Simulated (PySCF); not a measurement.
Job file and geometry (Å, from GFN2-xTB) of an NMR shielding run on `C#[C][Ge@H]([NH2])[O]C`, C3H7GeNO, GIAO PBE0/pcSseg-1 NMR shielding, non-relativistic, gas phase (PySCF 2.14.0, density-fitted response routines); density fitting, a coarse starting grid and PySCF grid level 2 are the driver's defaults:

```
$ OMP_NUM_THREADS=1 python probes_run.py task.json out

{"job": {"kind": "nmr", "xc": "PBE0", "basis": "pcSseg-1"}, "charge": 0, "multiplicity": 1}
C     -1.052728     2.602094     0.564095
C     -0.943472     1.469840     0.174624
Ge    -0.681554    -0.331322    -0.419300
N     -1.761166    -1.447185     0.491090
O      0.894429    -0.917806     0.096264
C      2.130477    -0.291586    -0.148286
H     -1.170872     3.592314     0.904015
H     -0.770134    -0.341940    -1.940708
H     -1.348558    -2.343013     0.708062
H     -2.706200    -1.579614     0.164566
H      2.124544     0.754574     0.168646
H      2.396914    -0.333091    -1.207937
H      2.883930    -0.832778     0.427142
```

Problem. Write the output of this run.

Solution. 
```
coarse grid: 50560 points
cycle   1  E = -2324.4865171566  dE = -8.017e-03  |g| = 1.192e+00  |ddm| = 3.535e+00
cycle   2  E = -2324.2426393029  dE =  2.439e-01  |g| = 1.636e+00  |ddm| = 1.885e+00
cycle   3  E = -2324.6484949993  dE = -4.059e-01  |g| = 2.637e-01  |ddm| = 1.335e+00
cycle   4  E = -2324.6603865535  dE = -1.189e-02  |g| = 8.007e-02  |ddm| = 2.234e-01
cycle   5  E = -2324.6612767368  dE = -8.902e-04  |g| = 1.899e-02  |ddm| = 6.544e-02
cycle   6  E = -2324.6613394794  dE = -6.274e-05  |g| = 8.325e-03  |ddm| = 1.831e-02
cycle   7  E = -2324.6613533365  dE = -1.386e-05  |g| = 3.337e-03  |ddm| = 7.386e-03
cycle   8  E = -2324.6613560376  dE = -2.701e-06  |g| = 6.929e-04  |ddm| = 2.604e-03
final grid: 106472 points
cycle   9  E = -2324.6613975643  dE =  1.502e-07  |g| = 1.089e-03  |ddm| = 1.526e-03
cycle  10  E = -2324.6613967493  dE =  8.150e-07  |g| = 2.121e-03  |ddm| = 2.102e-03
cycle  11  E = -2324.6613978149  dE = -1.066e-06  |g| = 2.821e-04  |ddm| = 1.426e-03
cycle  12  E = -2324.6613978325  dE = -1.763e-08  |g| = 2.275e-05  |ddm| = 2.118e-04
cycle  13  E = -2324.6613978327  dE = -1.219e-10  |g| = 7.577e-06  |ddm| = 2.498e-05
converged SCF energy = -2324.6613978327

GIAO shielding tensors (ppm)
atom      isotropic    diamagn.    paramagn.     s11        s22        s33       span
  0 C       87.698     259.676    -171.978     -1.930      9.420    255.604    257.534
  1 C       97.300     270.936    -173.636     -4.122      4.263    291.758    295.880
  2 Ge    1347.389    2753.769   -1406.380   1292.413   1312.580   1437.172    144.759
  3 N      259.441     317.425     -57.984    208.548    271.473    298.301     89.754
  4 O      326.989     401.786     -74.797    286.914    317.140    376.914     90.000
  5 C      131.307     242.308    -111.002    103.206    105.370    185.344     82.138
  6 H       29.943      33.301      -3.358     24.571     24.726     40.532     15.960
  7 H       25.993      27.529      -1.537     19.615     20.546     37.817     18.202
  8 H       31.448      30.697       0.751     22.732     27.975     43.636     20.904
  9 H       31.786      29.107       2.679     23.456     26.670     45.231     21.775
 10 H       27.738      29.822      -2.084     22.858     26.277     34.078     11.220
 11 H       27.982      28.556      -0.574     23.630     25.144     35.172     11.542
 12 H       27.630      28.028      -0.398     23.079     25.064     34.748     11.669
```

Relativistic effects, spin–orbit coupling among them, are left out; they matter for Ge and for the light atoms bonded to it.

Size and cost of the density-fitted run: 161 basis functions, 31 s wall time on 1 thread of an Arm Neoverse N1, shared host; peak memory 0.81 GiB.
